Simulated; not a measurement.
Reactions of `O[SiH2][AlH][F]`.

Program: an electronic-structure code. Geometries: PBE0-D4/def2-TZVP. ΔE: electronic, gas phase. CCSD(T)/CBS adds triple-zeta CCSD(T) − MP2 to the extrapolated MP2 energy (def2 sets, frozen cores). This one scheme is used for every species. DFT in def2-TZVPP. For Br, Ga, Se outer-core shells are correlated without core-valence functions, which leaves a few kJ/mol of doubt a bond. Scalar relativity is left out up to krypton. Each species was taken in one conformer, which may not be the lowest. Close contacts that the SMILES don't draw, and that count in the energies: Al···F 1.96 Å in `FC[S][AlH][F]`.

```tsv
reaction	CCSD/CBS(def2) (kJ/mol)	ωB97M-V (kJ/mol)	PBE-D4 (kJ/mol)	r2SCAN-D4 (kJ/mol)	CCSD(T)/CBS(def2) (kJ/mol)
`O[SiH2][AlH][F]` + `CO[SiH2]S` → `CO[SiH2]S[SiH2]O` + `[F][AlH2]`	-97	-107	-90	-100	-101
`O[SiH2][AlH][F]` + `O[Si](F)(Cl)Cl` → `O[SiH2]O[Si](F)(Cl)Cl` + `[F][AlH2]`	-146	-146	-113	-135	-143
`O[SiH2][AlH][F]` + `O[SiH](O)O` → `O[SiH2]O[SiH](O)O` + `[F][AlH2]`	-145	-148	-115	-138	-143
`O[SiH2][AlH][F]` + `FCS` → `FC[S][AlH][F]` + `O[SiH3]`	-139	-143	-114	-137	-141
`O[SiH2][AlH][F]` + `OB(O)Cl` → `O[SiH2][AlH][Cl]` + `OB(O)F`	-41	-41	-36	-41	-39
`O[SiH2][AlH][F]` + `[SiH3][SeH]` → `O[SiH2][Se][SiH3]` + `[F][AlH2]`	-86	-90	-74	-84	-88
`O[SiH2][AlH][F]` + `[NH2][GaH][OH]` → `[NH2][GaH][O][SiH2]O` + `[F][AlH2]`	-148	-152	-120	-142	-147
`O[SiH2][AlH][F]` + `C[SiH](Cl)Br` → `[F][AlH][Br]` + `C[SiH](Cl)[SiH2]O`	-68	-68	-63	-70	-67
`O[SiH2][AlH][F]` + `N[SiH2]N` → `N[SiH2][NH][AlH][F]` + `O[SiH3]`	-117	-119	-94	-113	-116
`O[SiH2][AlH][F]` + `N=C=O` → `O=C=N[SiH2]O` + `[F][AlH2]`	-119	-120	-90	-110	-116
```

Largest T1 diagnostic: 0.018, for `N=C=O`.

Wall times of runs on species here (4 to 14 atoms): PBE-D4/def2-TZVPP single point (25 runs), 0.4 to 16 s each on 2 to 4 threads, plus one NVIDIA H100 GPU for 3 of the runs; PBE0-D4/def2-TZVP vibrational analysis (18 runs), 3 s to 4 min each on 2 to 4 threads, plus one NVIDIA H100 GPU for one of the runs. They ran on various AMD EPYC, Arm Neoverse and Intel Xeon processors (where recorded). Some hosts and some GPUs were shared with other jobs. The program was a development build.
